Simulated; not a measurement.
Reactions of CH₅NSiTe, SMILES `N=C([SiH3])[TeH]`.

Program: an electronic-structure code. Geometries: PBE0-D4/def2-TZVP. ΔE: electronic, gas phase. CBS: MP2 limit from def2 TZ/QZ plus the TZ coupled-cluster correction, frozen cores. This one scheme is used for every species. Double bonds are as drawn, so ΔE can hold a change between cis and trans. Functionals use def2-TZVPP. Elements past krypton have def2 core potentials. For As, Te outer-core shells are correlated without core-valence functions, which leaves a few kJ/mol of doubt a bond. Scalar relativity is left out up to krypton. Each species was taken in one conformer, which may not be the lowest.

```csv
reaction,B2PLYP (kcal/mol),PBE-D4 (kcal/mol),CCSD(T)/CBS(def2) (kcal/mol)
`N=C([SiH3])[TeH]` + `C/C=N/CF` → `C/C=N\C[TeH]` + `N=C(F)[SiH3]`,-2.3,-3.1,-3.0
`N=C([SiH3])[TeH]` + CH₄ → `CC(=N)[SiH3]` + H₂Te,3.5,5.0,4.0
`N=C([SiH3])[TeH]` + `N[AsH2]` → `N[AsH][TeH]` + `N=C[SiH3]`,-18.6,-17.8,-17.9
`N=C([SiH3])[TeH]` + H₂ → H₂Te + `N=C[SiH3]`,-8.1,-3.6,-6.2
`N=C([SiH3])[TeH]` + `C=CC` → `C=CC[TeH]` + `N=C[SiH3]`,6.2,8.3,5.6
`N=C([SiH3])[TeH]` + `O[SiH3]` → `N=C([SiH3])O[SiH3]` + H₂Te,-2.9,-2.5,-1.0
`N=C([SiH3])[TeH]` + `CF` → `FC[TeH]` + `N=C[SiH3]`,7.2,8.5,7.5
`N=C([SiH3])[TeH]` + `C[SiH](N)Cl` → `C[SiH](N)[TeH]` + `N=C([SiH3])Cl`,14.1,12.2,14.4
`N=C([SiH3])[TeH]` + CH₃NH₂ → `NC[TeH]` + `N=C[SiH3]`,6.5,8.4,6.3
`N=C([SiH3])[TeH]` + `OCF` → `OC(F)[TeH]` + `N=C[SiH3]`,8.4,8.6,8.6
```

Largest T1 diagnostic: 0.014, for `N=C([SiH3])O[SiH3]`.

Wall times of runs on species here (2 to 12 atoms): PBE-D4/def2-TZVPP single point (24 runs), 0.1 to 17 s each on 2 to 4 threads; PBE0-D4/def2-TZVP vibrational analysis (20 runs), 0.15 s to 4.1 min each on 2 to 4 threads, plus one NVIDIA H100 GPU for one of the runs. They ran on various AMD EPYC, Arm Neoverse and Intel Xeon processors (where recorded). Some hosts and some GPUs were shared with other jobs. The program was a development build.
